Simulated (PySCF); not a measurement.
Intended: C5H8O3 (SMILES C=CC(=O)OCCO), singlet, geometry from GFN2-xTB, TPSS/3-21G run with PySCF.

PySCF was given this input:
```python
from pyscf import gto, scf, dft

mol = gto.Mole()
mol.atom = '''
    C     3.349093    0.566438    0.206271
    C     2.217083    0.679022   -0.472998
    C     1.010640   -0.077338   -0.076871
    O     0.932988   -0.838832    0.853015
    O    -0.009613    0.191101   -0.912124
    C    -1.242865   -0.466816   -0.657837
    C    -2.033662    0.239522    0.454295
    O    -3.334463   -0.267079    0.580440
    H     4.239904    1.106795   -0.063864
    H     3.402220   -0.084902    1.063671
    H     2.105608    1.314430   -1.338198
    H    -1.793683   -0.429088   -1.602321
    H    -1.057923   -1.508203   -0.374787
    H    -1.546659    0.066297    1.416189
    H    -2.043913    1.320578    0.250352
    H    -3.818588   -0.112397   -0.238860
'''
mol.basis = '3-21g'
mol.charge = 0
mol.spin = 0
mol.verbose = 4
mol.build()

mf = dft.RKS(mol)
mf.xc = 'tpss'
mf.disp = 'd3-bj'
mf.kernel()
```

What the program printed (banner, timings and long lists left out):

```
basis = 3-21g
ecp = {}

******** <class 'pyscf.dft.rks.RKS'> ********
method = RKS
initial guess = minao
damping factor = 0
level_shift factor = 0
DIIS = <class 'pyscf.scf.diis.CDIIS'>
diis_start_cycle = 1
diis_space = 8
diis_damp = 0
SCF conv_tol = 1e-09
SCF conv_tol_grad = None
SCF max_cycles = 50
direct_scf = True
direct_scf_tol = 1e-13
XC library pyscf.dft.libxc version 7.1.2
    S. Lehtola, C. Steigemann, M. J. T. Oliveira, and M. A. L. Marques,  SoftwareX 7, 1–5 (2018)
XC functionals = tpss
    J. Tao, J. P. Perdew, V. N. Staroverov, and G. E. Scuseria,  Phys. Rev. Lett. 91, 146401 (2003)
    J. P. Perdew, J. Tao, V. N. Staroverov, and G. E. Scuseria,  J. Chem. Phys. 120, 6898 (2004)
    J. Tao, J. P. Perdew, V. N. Staroverov, and G. E. Scuseria,  Phys. Rev. Lett. 91, 146401 (2003)
    J. P. Perdew, J. Tao, V. N. Staroverov, and G. E. Scuseria,  J. Chem. Phys. 120, 6898 (2004)
radial grids:
    Treutler-Ahlrichs [JCP 102, 346 (1995); DOI:10.1063/1.469408] (M4) radial grids

becke partition: Becke, JCP 88, 2547 (1988); DOI:10.1063/1.454033
pruning grids: <function nwchem_prune>
grids dens level: 3
symmetrized grids: False
atomic radii adjust function: <function treutler_atomic_radii_adjust>
small_rho_cutoff = 0
Set gradient conv threshold to 3.16228e-05
Initial guess from minao.
tot grids = 191304
Traceback (most recent call last):
  File "input.py", line 31, in <module>
  File "<string>", line 2, in kernel
  File "site-packages/pyscf/scf/hf.py", line 2099, in scf
  File "site-packages/pyscf/scf/hf.py", line 133, in kernel
  File "site-packages/pyscf/scf/hf.py", line 311, in energy_tot
  File "site-packages/pyscf/scf/dispersion.py", line 256, in check_disp
ValueError: Unknown dispersion version d3-bj.
```

Question: Diagnose this run.

Answer: The dispersion key is misspelt. The program stops before any SCF cycle: `ValueError: Unknown dispersion version d3-bj.`. Mend: drop it, as the mended run does, or spell it d3bj.
```diff
 mf.xc = 'tpss'
-mf.disp = 'd3-bj'
 mf.kernel()
```
The mended run converges to -418.72036 Eh.
